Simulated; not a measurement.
Basis sets compared for trans-[Cr(NCS)2(acac)2]- (C₁₂H₁₄CrN₂O₄S₂⁻). Total charge -1; quartet. Geometry PBE-D4/def2-SVP. The program on 4 threads of AMD EPYC 7R13 on a shared host and a share (37 GiB) of an NVIDIA H100 80GB HBM3; times are rough, and most runs start from earlier orbitals.

```csv
atom,x (Å),y (Å),z (Å)
Cr1,0.003,0.002,0.001
N2,1.522,0.792,0.965
C3,2.452,1.255,1.557
S4,3.714,1.887,2.359
N5,-1.516,-0.788,-0.962
C6,-2.447,-1.263,-1.545
S7,-3.709,-1.908,-2.336
O8,0.719,0.701,-1.700
C9,0.462,1.835,-2.224
C10,1.165,2.102,-3.540
C11,-0.398,2.817,-1.680
C12,-1.096,2.667,-0.460
C13,-1.996,3.783,0.030
O14,-1.046,1.646,0.303
H15,0.907,3.086,-3.974
H16,2.262,2.046,-3.383
H17,0.904,1.300,-4.260
H18,-0.531,3.753,-2.239
H19,-2.007,4.656,-0.649
H20,-1.662,4.104,1.038
H21,-3.029,3.394,0.144
O22,-0.713,-0.696,1.702
C23,-0.459,-1.831,2.224
C24,-1.158,-2.095,3.542
C25,0.396,-2.815,1.677
C26,1.094,-2.665,0.457
C27,1.985,-3.787,-0.039
O28,1.050,-1.642,-0.303
H29,-0.917,-3.089,3.965
H30,-0.873,-1.307,4.269
H31,-2.254,-2.013,3.394
H32,0.526,-3.753,2.234
H33,2.014,-4.650,0.651
H34,3.013,-3.397,-0.186
H35,1.625,-4.123,-1.034
```

The 6-31G sets use Cartesian d functions. Single mean-field runs in def2-TZVP are fitted with def2-universal-jkfit.

```csv
level,functions,energy (Eh),HOMO (eV),LUMO (eV),wall time
HF/STO-3G,140,-2678.8637,-0.89,9.00,2 s
HF/6-31G,245,-2709.0412,-5.39,4.90,2.3 s
PBE-D4/def2-SVP,389,-2714.7018,-1.18,0.15,4.3 s
PBE0-D4/def2-SVP,389,-2714.7870,-2.67,1.06,4.5 s
```

Task: Estimate the rows for PBE-D4/def2-TZVP (with forces), PBE0-D4/def2-TZVP (with forces).

Result: 
| level | functions | energy (Eh) | HOMO (eV) | LUMO (eV) | wall time |
| --- | --- | --- | --- | --- | --- |
| PBE-D4/def2-TZVP (with forces) | 761 | -2716.1056 | -1.37 | -0.05 | 6 s |
| PBE0-D4/def2-TZVP (with forces) | 761 | -2716.1809 | -2.90 | 0.92 | 8.5 s |
